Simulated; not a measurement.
Values are calculated unless marked as measured or tabulated.
Be3+, configuration 1s0.75 2p0.25 (fractional occupations, a model configuration). Code: a radial shooting solver on a logarithmic mesh with Libxc functionals. Model: non-relativistic Kohn-Sham, PBE, spin-polarised, spherical densities, point nucleus; open shells are filled with parallel spins first.

Normalised radial functions P(r) = r R(r), r in bohr:

```
   r/bohr * 1s up, o 2p up (the largest magnitude, 1.48, reaches the edge; | marks zero, & curves that meet)
  0.02221 o           *
  0.02445 o            *
  0.02691 o              *
  0.02939 o               *
  0.03235 o                *
  0.03561 o                  *
   0.0392 o                   *
  0.04315 o                     *
   0.0475 o                       *
  0.05186 |o                        *
  0.05709 |o                         *
  0.06284 |o                            *
  0.06917 |o                              *
  0.07614 |o                                *
  0.08382 |o                                  *
  0.09153 |o                                    *
   0.1007 | o                                      *
   0.1109 | o                                        *
   0.1221 |  o                                         *
   0.1344 |  o                                           *
   0.1467 |  o                                             *
   0.1615 |   o                                              *
   0.1778 |    o                                              *
   0.1957 |     o                                               *
   0.2154 |     o                                                *
   0.2371 |      o                                               *
    0.259 |        o                                             *
    0.285 |         o                                           *
   0.3138 |          o                                         *
   0.3454 |            o                                      *
   0.3802 |              o                                 *
   0.4185 |               o                              *
    0.457 |                 o                         *
    0.503 |                   o                   *
   0.5537 |                     o             *
   0.6095 |                       o      *
   0.6709 |                         o*
   0.7326 |                      *   o
   0.8064 |                  *         o
   0.8877 |              *              o
   0.9771 |           *                  o
    1.076 |        *                     o
    1.184 |     *                        o
    1.293 |   *                         o
    1.423 |  *                         o
    1.567 | *                        o
    1.724 |*                       o
    1.898 |*                    o
    2.089 *                  o
    2.282 *               o
    2.511 *            o
    2.765 *         o
    3.043 *      o
     3.35 *    o
    3.687 *  o
    4.026 * o
    4.432 *o
    4.879 *o
```

1s up: eigenvalue -200.28 eV, 0 radial nodes, <r> = 0.373 bohr, 90 % of the charge inside 0.664 bohr. 2p up: eigenvalue -40.774 eV, 0 radial nodes, <r> = 1.37 bohr, 90 % of the charge inside 2.21 bohr.

Timing: the calculation behind this took 0.05 s of wall time on one thread (processor not recorded).
